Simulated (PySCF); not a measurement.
## Where the electron goes

Species: [RuCp(CO)2(CNH)]+, C8H6NO2Ru (charge +1 and singlet state).
Structure used (PBE0-D3(BJ)/def2-SVP), in Å, numbered top down from 1:
```xyz
18
C8H6NO2Ru angstrom
Ru     0.0860    0.2319   -0.4343
C      0.8185   -0.9546    1.3100
C     -0.6099   -0.9662    1.3349
C     -1.0724    0.3686    1.4776
C      0.0817    1.2234    1.5702
C      1.2375    0.4068    1.4774
H      1.4686   -1.8260    1.2476
H     -1.2416   -1.8502    1.2461
H     -2.1128    0.6836    1.5500
H      0.0704    2.3029    1.7189
H      2.2692    0.7560    1.5262
C      1.6426    0.4182   -1.5056
O      2.5965    0.5339   -2.1091
C     -0.7848    1.6517   -1.3494
O     -1.3137    2.5185   -1.8558
C     -0.6416   -1.0689   -1.6821
N     -1.0841   -1.8656   -2.4045
H     -1.4665   -2.5472   -3.0405
```

Method: TDDFT CAM-B3LYP/def2-SVPD, vertical, gas phase, core orbitals frozen in the response, def2 core potentials past Kr (PySCF). Spin–orbit coupling is left out.

Frontier orbitals with the atoms that hold most of them (Löwdin shares over 4%, at most four atoms; ? is withheld):

```csv
orbital,ε (eV),atoms
HOMO-3,-14.56,"Ru1 42%, C4 12%, C5 10%, C2 10%"
HOMO-2,-13.93,"Ru1 62%, N17 8%, O13 5%, O15 4%"
HOMO-1,-13.17,"Ru1 40%, C5 12%, C6 9%, C3 6%"
HOMO,?,?
LUMO,-4.11,?
LUMO+1,-4.06,"Ru1 37%, C5 10%, C14 9%, C3 8%"
LUMO+2,-3.35,"Ru1 22%, C12 16%, O13 14%, C14 14%"
```

Problem. Which atoms hold the LUMO, and with what shares?

Solution. Ru1 (bonded to 8 C) 35%; C12 (bonded to O and Ru) 12%; C6 (bonded to 2 C, Ru and H) 10%; C4 (bonded to 2 C, Ru and H) 8%. By element: ruthenium 35%, carbon 30% or more.

Problem. Which atoms hold the HOMO, and with what shares?

Solution. Ru1 (bonded to 8 C) 42%; C2 (bonded to 2 C, Ru and H) 12%; C4 (bonded to 2 C, Ru and H) 10%; N17 (bonded to C and H) 6%. By element: ruthenium 42%, carbon 22% or more, nitrogen 6%.

Problem. What is the HOMO energy, and the HOMO–LUMO gap?

Solution. ε(HOMO) = -13.04 eV; the gap is 8.92 eV (0.3279 hartree).

Problem. The HOMO–LUMO gap is 8.92 eV. Where does the response calculation put the lowest singlet, and from which orbitals?

Solution. S1 is at 4.69 eV (f = 0.0001), 4.24 eV below the gap, made of HOMO→LUMO+1 (42%), HOMO→LUMO (24%), HOMO-1→LUMO (14%). Its leading pair isn't HOMO and LUMO; the energies of that pair differ by 8.98 eV. 

For S1 the Löwdin share of ruthenium is 42% in HOMO and 37% in LUMO+1.

Next come S2 at 4.94 eV (f 0.0028), HOMO→LUMO (33%), HOMO-1→LUMO+1 (24%), HOMO→LUMO+1 (15%); S3 at 5.02 eV (f 0.0069), HOMO-1→LUMO (65%); S4 at 5.10 eV (f 0.040), HOMO-1→LUMO+1 (39%), HOMO→LUMO+1 (15%), HOMO→LUMO (12%); S5 at 5.41 eV (f 0.0025), HOMO-2→LUMO (69%), HOMO-1→LUMO+1 (9%).

Löwdin shares depend on the basis, the more so with diffuse functions.

The TDDFT CAM-B3LYP/def2-SVPD run behind this (18 atoms in its input) needed 6.4 min of wall time on one thread of AMD EPYC, with a peak memory of 1.9 GiB. The host was shared with other jobs, which can slow a run.
